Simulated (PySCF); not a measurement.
Predicted microwave data (PBE0/pcSseg-1 in PySCF (dipole) on a GFN2-xTB geometry, gas phase) for one isomer of C5H14SSi2:

- Rotational constants: A = 2367, B = 546.7, C = 514.0 MHz
- Dipole components: |μa| = 0.13 D, |μb| = 1.74 D, |μc| = 0.80 D
- Inertial defect: -154.63 u·Å²
- κ: -0.96

Question: Which structure is it? (One computed conformer of each.)
A. `[CH3:1][CH2:2][Si:3]1([CH2:4][SiH3:5])[CH2:6][S:7][CH2:8]1` with C1–C2–Si3–C4 50°, C2–Si3–C4–Si5 58°
B. `[CH3:1][S:2]/[CH:3]=[CH:4]/[C@@H:5]([CH3:6])[SiH2:7][SiH3:8]` with C1–S2–C3–C4 177°, C3–C4–C5–C6 139°, C4–C5–Si7–Si8 53°
C. `[CH2:1]=[C:2]([CH3:3])[SiH2:4][S:5][SiH:6]([CH3:7])[CH3:8]` with C1–C2–Si4–S5 2°, C2–Si4–S5–Si6 -171°, Si4–S5–Si6–C7 77°

Answer: C. It is C=C(C)[SiH2]S[SiH](C)C, a near-prolate asymmetric top, point group C1. The candidates at the same level (rigid rotor, commonest isotopes):

```json
{"SMILES": "CC[Si]1(C[SiH3])CSC1", "A (MHz)": "1516", "B (MHz)": "775.8", "C (MHz)": "600.4", "μa (D)": "2.34", "μb (D)": "1.15", "μc (D)": "0.34", "Δ (u·Å²)": "-143.02", "point group": "C1", "rotor": "asymmetric top"}
{"SMILES": "C=C(C)[SiH2]S[SiH](C)C", "A (MHz)": "2367", "B (MHz)": "546.7", "C (MHz)": "514.0", "μa (D)": "0.13", "μb (D)": "1.74", "μc (D)": "0.80", "Δ (u·Å²)": "-154.63", "point group": "C1", "rotor": "near-prolate asymmetric top"}
{"SMILES": "CS/C=C/[C@@H](C)[SiH2][SiH3]", "A (MHz)": "1418", "B (MHz)": "634.5", "C (MHz)": "470.9", "μa (D)": "0.34", "μb (D)": "0.01", "μc (D)": "1.50", "Δ (u·Å²)": "-79.73", "point group": "C1", "rotor": "asymmetric top"}
```

`CC[Si]1(C[SiH3])CSC1` has B 42 % too high; `CS/C=C/[C@@H](C)[SiH2][SiH3]` has A 40 % too low. No structure here is proved a minimum.

Timing: 3 timed runs behind this (PBE0/pcSseg-1 NMR shielding; inputs of 22 atoms) took 58 to 88 s of wall time each, on one thread of Arm Neoverse N1 or Arm Neoverse V1. The hosts were shared, so the times are rough.
